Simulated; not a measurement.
`O/[C]([GaH2])=C/[SiH3]`, 12 atoms. Charge 0, multiplicity 1. Correlated methods include outer-core shells of Ga, which these sets cover unevenly. Scalar relativity is left out up to krypton. All runs use 4 threads of an INTEL XEON PLATINUM 8581C on a shared host. Correlated methods freeze the cores.

**Question.** How many basis functions does each run have, and how long does it take? RKS ωB97M-V/def2-QZVPP energy; RKS r2SCAN-D4/def2-TZVPP energy and forces; RHF-CCSD(T)/def2-SVP energy; RKS ωB97M-V/def2-SVP energy; RKS PBE0-D4/def2-QZVPP energy; RKS B97M-V/def2-TZVPP energy; RKS PBE0-D4/def2-SVP energy; RKS PBE0-D4/def2-TZVP relaxation (15 steps); RKS r2SCANh-D4/def2-TZVPP energy; direct RPA on PBE orbitals/def2-TZVPP energy; RKS PBE0-D4/def2-TZVP frequencies; RHF-CCSD(T)/def2-TZVPP energy. (Best estimate.)

**Answer.** Computed: Other jobs shared the machine, so times are rough.

```tsv
level	job	functions	wall time	peak host memory (GiB)
RKS PBE0-D4/def2-SVP	energy	127	1.3 s	0.31
RKS ωB97M-V/def2-SVP	energy	127	4 s	0.47
RKS r2SCAN-D4/def2-TZVPP	energy and forces	281	4.2 s	0.47
RKS r2SCANh-D4/def2-TZVPP	energy	281	4.6 s	0.93
direct RPA on PBE orbitals/def2-TZVPP	energy	281	5.5 s	0.8
RKS B97M-V/def2-TZVPP	energy	281	6.5 s	0.54
RHF-CCSD(T)/def2-SVP	energy	127	8 s	0.78
RKS PBE0-D4/def2-QZVPP	energy	540	10 s	2.5
RKS ωB97M-V/def2-QZVPP	energy	540	20 s	2.7
RKS PBE0-D4/def2-TZVP	relaxation (15 steps)	220	52 s	0.73
RKS PBE0-D4/def2-TZVP	frequencies	220	3 min	0.73
RHF-CCSD(T)/def2-TZVPP	energy	281	3.2 min	8
```

Hardware used for the timed runs behind this: 4 threads of Intel Xeon Platinum 8581C. The machines were shared, and the program was a development build.
